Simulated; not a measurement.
Np64+, 29 electrons, occupied as [Ar] 3d10 4s1. Method: scalar-relativistic Kohn-Sham, r2SCAN, spin-polarised, spherical densities, finite nucleus; open shells are filled with parallel spins first (spin-orbit coupling, left out, can overturn this in heavy ions); meta-GGA in the generalised Kohn-Sham scheme; Fermi nuclear charge, rms radius 5.7436 fm; computed with a radial shooting solver on a logarithmic mesh with Libxc functionals.

Radial electron density D(r) = 4 pi r^2 rho(r):

r (bohr)   D(r) (e/bohr)  spin D(r)
0.0007654          16.37     0.0884
0.0009653          22.23      0.119
0.001227           30.15      0.159
0.001547           39.94      0.207
0.001952           52.05      0.264
0.002481           67.01      0.329
0.003129           83.33      0.391
0.003946           100.4      0.440
0.005016           116.7      0.461
0.006326           128.6      0.430
0.007978           134.0      0.338
0.01014            131.5      0.186
0.01279            123.4     0.0427
0.01613            116.2    0.00666
0.0205             119.4      0.202
0.02586            137.7      0.613
0.03261            163.5      0.989
0.04146            177.6      0.896
0.05228            164.5      0.287
0.06593            138.4    0.00997
0.08382            131.6       1.01
0.1057             148.5       2.08
0.1333             146.7       1.13
0.1695             99.33    0.00354
0.2137             44.51       2.49
0.2695             15.10       5.25
0.3426             4.663       3.64
0.4321             1.039      0.992
0.5449           0.09960     0.0989
0.6927          0.002615    0.00261

D(r) has 3 maxima, at r = 0.00837, 0.0418, 0.118 bohr, and minima at 0.0173, 0.0780 bohr, inside which lie 1.86, 11.00 electrons.

The calculation behind this took 0.14 s of wall time on one thread (processor not recorded).
